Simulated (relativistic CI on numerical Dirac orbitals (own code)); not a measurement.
Method of calculation: Dirac-Coulomb-Breit CI, orbitals from a KLI potential per configuration, a model potential for QED, unscaled Slater integrals (own radial code, finite nucleus).

The strongest absorption lines from the ground level of an ion, among the configurations computed and to levels below about 5230 eV (vacuum wavelength in Å, gf): 2.4711 (3.7), 2.8676 (0.57), 2.8690 (0.52), 2.8731 (0.43), 7.0584 (1.7), 7.0733 (0.42), 17.534 (1.1), 17.724 (0.68).

Q: Which ion is it?
A. Bk⁷⁶⁺
B. Bk⁷⁸⁺
C. Mt⁹⁰⁺
D. At⁶⁶⁺

A: B. Bk⁷⁸⁺ has 19 electrons and the ground level 3s2.3p6.3d 2D_3/2; the strongest line goes to 3s2.3p6.4f 2F°_5/2. The pattern of lines fixes the number of electrons, and along that sequence the line energies rise steadily with the charge (about as its square where n changes within one kind of shell, about linearly where n is kept but much faster in heavy ions where fine structure, which grows about as Z⁴, sets the gap, and irregularly where shells cross), which fixes Z. Configurations outside the model, such as inner-shell arrays, can give stronger lines. At this charge energies of transitions that change n are usually good to better than 1 %, and those within a shell (Δn = 0) to a few per cent.

LS names give the leading component of a level, which can be under half, so a name can repeat, a term be missing and a line seem to break the LS rules.

Run time: the run behind this took 1.2 s of wall time on one thread of Intel Xeon Platinum 8259CL (Skylake/Cascade Lake). The host was shared with other jobs, which can slow a run.
